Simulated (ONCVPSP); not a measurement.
**chlorine: ONCV pseudisation with PBE, non-relativistic reference atom.**

ONCVPSP 4.0.1 input, shortened (lines: element, Z, core and valence counts, functional; n l f; lmax; l rc ep ncon nbas qcut; lloc lpopt rc5 dvloc0; l nproj debl; icmod fcfact rcfact), PBE, non-relativistic:

```
  Cl 17.00    3    2        4      upf
    1    0    2.00
    2    0    2.00
    2    1    6.00
    3    0    2.00
    3    1    4.00
    2
    0    0.95    0.00    4    8    5.70
    1    1.35    0.00    3    8    5.10
    2    1.30    0.30    4    8    7.80
    4    2    0.95    0.00
    0    1    3.20
    1    3    3.20
    2    2    2.10
    1    0.60    0.00
```

All-electron outer shells of the reference configuration (PBE, non-relativistic, ld1.x):

```tsv
shell	level (eV)	outermost node (bohr)	outermost maximum (bohr)
2s	-263.80	0.12	0.36
2p	-204.43	–	0.30
3s	-31.92	0.56	1.27
3p	-19.44	0.53	1.39
```

(1) Does this generation succeed?

## Answers

(1) No. ONCVPSP 4.0.1 stopped with "optimize: ERROR ps0norm > uunorm, code will stop": the continuity conditions at rc already need more norm inside rc than the all-electron wave has, so norm conservation cannot be met. It happened in the s channel.

Time and hardware: the ONCVPSP run behind this lasted 0.33 s of wall time on one thread (processor not recorded).
